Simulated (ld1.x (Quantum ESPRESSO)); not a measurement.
**Ra (Z = 88) PAW: all-electron and pseudo phase curves**

```
Element                 : radium
Generator               : ld1.x (Quantum ESPRESSO) 7.5
Type                    : PAW
Functional              : LDA (PZ)
Relativity              : fully relativistic
Frozen core             : [Xe] 4f14 5d10
Valence charge          : 10
Reference configuration : 6s2 6p6 6d0 7s1.75 7p0 (charge +0.25)
Partial waves           : 6s (bound): rcut 2.10, rcutus 2.90 bohr; 7s (bound): rcut 2.10, rcutus 2.90 bohr; 6p (bound): rcut 2.85, rcutus 3.10 bohr; 7p (bound, empty): rcut 2.85, rcutus 3.10 bohr; 6d (bound, empty): rcut 2.65, rcutus 3.15 bohr; 6d channel at 2.5 Ry: rcut 2.65, rcutus 3.15 bohr
Local potential         : all-electron potential smoothed inside 2.90 bohr (lloc = -1)
Core correction         : Bessel-smoothed model core, default radius (core density twice the valence density)
Augmentation charge     : BESSEL, radius 1.85 bohr
```

Open shells are filled in proportion to 2j + 1 (rel_dist='average').

The phase is arctan(r·u′/u) with u = r·R(r), unwrapped; energies in Ry, scanned from -5 to 5 Ry. A pole is an energy at which the radial function vanishes at the test radius. The pseudo phase is shifted by a multiple of π to meet the all-electron one at the reference energy, and phase errors are pseudo minus all-electron; the curves can meet again beyond the range given. Levels narrower than the energy grid can be missing from the lists of poles.

Problem. For each channel, where are the poles, and over which energies does the pseudopotential scatter like the atom?

Solution.

| channel | radius (bohr) | reference energy (Ry) | poles, all-electron | poles, pseudo | unbroken range about the reference energy with phases within 0.05 rad | phase error 1 Ry above the reference energy (rad) |
| --- | --- | --- | --- | --- | --- | --- |
| s | 3.42 | -0.33 | -2.61, 1.94 | -2.61, 1.95 | below 4.2 | +0.001 |
| p1/2 | 3.42 | -0.17 | -1.50, 2.85 | -1.48, -1.41, -1.34, 2.50 | -1.3 to 0.4 | -0.119 |
| p3/2 | 3.42 | -0.13 | -0.96, 3.52 | -0.96, 3.88 | below 1.2 | +0.016 |
| d3/2 | 3.42 | -0.20 | 0.71 | 0.73 | below 1.5 | +0.006 |
| d5/2 | 3.42 | -0.18 | -4.99, 0.81 | 0.84 | -5.0 to 2.9 | +0.006 |

The ghost test of this file was not conclusive.

Phases in the d5/2 channel:

```json
{"E (Ry)": "-5.00", "all-electron": "1.410", "pseudo": "-1.704"}
{"E (Ry)": "-4.74", "all-electron": "-1.710", "pseudo": "-1.708"}
{"E (Ry)": "-4.48", "all-electron": "-1.715", "pseudo": "-1.712"}
{"E (Ry)": "-4.22", "all-electron": "-1.720", "pseudo": "-1.717"}
{"E (Ry)": "-3.96", "all-electron": "-1.725", "pseudo": "-1.722"}
{"E (Ry)": "-3.70", "all-electron": "-1.732", "pseudo": "-1.728"}
{"E (Ry)": "-3.44", "all-electron": "-1.738", "pseudo": "-1.735"}
{"E (Ry)": "-3.18", "all-electron": "-1.746", "pseudo": "-1.743"}
{"E (Ry)": "-2.92", "all-electron": "-1.755", "pseudo": "-1.752"}
{"E (Ry)": "-2.66", "all-electron": "-1.766", "pseudo": "-1.762"}
{"E (Ry)": "-2.40", "all-electron": "-1.778", "pseudo": "-1.774"}
{"E (Ry)": "-2.14", "all-electron": "-1.794", "pseudo": "-1.790"}
{"E (Ry)": "-1.88", "all-electron": "-1.813", "pseudo": "-1.809"}
{"E (Ry)": "-1.62", "all-electron": "-1.839", "pseudo": "-1.834"}
{"E (Ry)": "-1.36", "all-electron": "-1.875", "pseudo": "-1.870"}
{"E (Ry)": "-1.10", "all-electron": "-1.928", "pseudo": "-1.923"}
{"E (Ry)": "-0.84", "all-electron": "-2.019", "pseudo": "-2.014"}
{"E (Ry)": "-0.58", "all-electron": "-2.210", "pseudo": "-2.205"}
{"E (Ry)": "-0.32", "all-electron": "-2.765", "pseudo": "-2.764"}
{"E (Ry)": "-0.06", "all-electron": "-3.908", "pseudo": "-3.906"}
{"E (Ry)": "0.20", "all-electron": "-4.412", "pseudo": "-4.407"}
{"E (Ry)": "0.46", "all-electron": "-4.594", "pseudo": "-4.588"}
{"E (Ry)": "0.72", "all-electron": "-4.688", "pseudo": "-4.682"}
{"E (Ry)": "0.98", "all-electron": "-4.752", "pseudo": "-4.745"}
{"E (Ry)": "1.24", "all-electron": "-4.803", "pseudo": "-4.797"}
{"E (Ry)": "1.50", "all-electron": "-4.853", "pseudo": "-4.847"}
{"E (Ry)": "1.76", "all-electron": "-4.909", "pseudo": "-4.904"}
{"E (Ry)": "2.02", "all-electron": "-4.983", "pseudo": "-4.979"}
{"E (Ry)": "2.28", "all-electron": "-5.100", "pseudo": "-5.098"}
{"E (Ry)": "2.54", "all-electron": "-5.331", "pseudo": "-5.331"}
{"E (Ry)": "2.80", "all-electron": "-5.916", "pseudo": "-5.890"}
{"E (Ry)": "3.06", "all-electron": "-6.874", "pseudo": "-6.787"}
{"E (Ry)": "3.32", "all-electron": "-7.351", "pseudo": "-7.268"}
{"E (Ry)": "3.58", "all-electron": "-7.544", "pseudo": "-7.465"}
{"E (Ry)": "3.84", "all-electron": "-7.643", "pseudo": "-7.559"}
{"E (Ry)": "4.10", "all-electron": "-7.704", "pseudo": "-7.602"}
{"E (Ry)": "4.36", "all-electron": "-7.746", "pseudo": "-7.593"}
{"E (Ry)": "4.62", "all-electron": "-7.777", "pseudo": "-7.303"}
{"E (Ry)": "4.88", "all-electron": "-7.802", "pseudo": "-4.879"}
```

Cost: the calculation behind this needed 2 s on one thread (processor not recorded).
